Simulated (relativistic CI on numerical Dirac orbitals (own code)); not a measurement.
## Level scheme of Mc65+

Calculated at this level of theory: Dirac-Coulomb-Breit CI, orbitals from a KLI potential per configuration, QED by a radiative potential, unscaled Slater integrals (own radial code, finite nucleus).

CI space (outside the closed core [Ar] 3d10): 4s2 4p6 4d10 4f4, 4s2 4p6 4d10 4f3 5s, 4s2 4p5 4d10 4f5, 4s2 4p6 4d10 4f2 5s2, 4s 4p6 4d10 4f5, 4s2 4p6 4d10 4f2 5s 5p, 4s2 4p6 4d10 4f3 5d, 4s2 4p6 4d9 4f3 5s2, 4s2 4p6 4d10 4f2 5p2, 4s2 4p6 4d10 4f3 6s. Levels of other configurations are missing.

The lowest level is 4s2 4p6 4d10 4f4 3H_4, with 41 % of that term; Hund's rules for 4s2 4p6 4d10 4f4 give 5I with J = 4, of which the calculation keeps J, while another term leads.

```csv
No.,Configuration,Term,J,E (cm⁻¹),%,Landé g,Lifetime (s)
1,4s2 4p6 4d10 4f4,3H,4,0,41,0.799,
2,4s2 4p6 4d10 4f4,3F,2,64898,40,0.847,1.51e+01
3,4s2 4p6 4d10 4f4,3P,0,212047,61,,5.80e-02
4,4s2 4p6 4d10 4f4,5I,5,364891,62,0.948,6.36e-07
5,4s2 4p6 4d10 4f4,5I,4,399864,37,0.936,8.39e-07
6,4s2 4p6 4d10 4f4,5F,1,418445,55,0.287,1.28e-06
7,4s2 4p6 4d10 4f4,3K,6,423915,44,0.956,3.18e-04
8,4s2 4p6 4d10 4f4,3L,7,429310,39,0.970,5.62e-01
9,4s2 4p6 4d10 4f4,3M,8,433027,36,0.981,3.01e+00
10,4s2 4p6 4d10 4f4,3G,3,435200,48,0.927,2.06e-06
11,4s2 4p6 4d10 4f4,5G,2,440459,37,0.786,1.47e-06
12,4s2 4p6 4d10 4f4,3F,3,450392,35,1.074,6.35e-07
13,4s2 4p6 4d10 4f4,3P,2,467058,30,1.255,4.12e-06
14,4s2 4p6 4d10 4f4,3I,5,489940,25,1.030,1.04e-05
15,4s2 4p6 4d10 4f4,3F,4,530034,30,1.089,1.54e-05
16,4s2 4p6 4d10 4f4,5D,1,564327,55,1.489,9.10e-07
17,4s2 4p6 4d10 4f4,3H,6,594860,28,1.026,1.69e-04
18,4s2 4p6 4d10 4f4,3G,4,598434,25,1.048,1.53e-05
19,4s2 4p6 4d10 4f4,3F,3,636849,29,1.106,3.92e-05
20,4s2 4p6 4d10 4f4,3H,5,637161,28,1.061,1.48e-05
21,4s2 4p6 4d10 4f4,5D,2,639899,26,1.204,9.66e-06
22,4s2 4p6 4d10 4f4,5I,6,762550,65,1.023,3.60e-07
23,4s2 4p6 4d10 4f4,5I,7,797046,44,1.039,6.78e-07
24,4s2 4p6 4d10 4f4,3M,8,809348,39,1.047,7.42e-07
25,4s2 4p6 4d10 4f4,5I,5,820392,23,1.078,4.78e-07
26,4s2 4p6 4d10 4f4,3H,4,820466,24,0.990,3.71e-07
27,4s2 4p6 4d10 4f4,5F,2,831570,61,0.980,4.53e-07
28,4s2 4p6 4d10 4f4,3G,3,836534,42,0.962,4.82e-07
29,4s2 4p6 4d10 4f4,3M,9,848084,74,1.025,1.07e-06
30,4s2 4p6 4d10 4f4,3P,1,849225,62,0.998,6.78e-07
```

Energies count from the lowest computed level; lifetimes are radiative, by E1, M1, E2, M2 decay to levels of this space only.

The mean weight of the leading LS term, summed over parents, in these 30 levels is 41 %, and that of the leading jj configuration (from the same eigenvectors) 98 %, so jj coupling describes them better and the LS labels are nominal.

At this charge energies of transitions that change n are usually good to better than 1 %, and those within a shell (Δn = 0) to a few per cent.

LS names give the leading component of a level, which can be under half, so a name can repeat, a term be missing and a line seem to break the LS rules.

The calculation behind this took 2.3 s of wall time on one thread (processor not recorded).
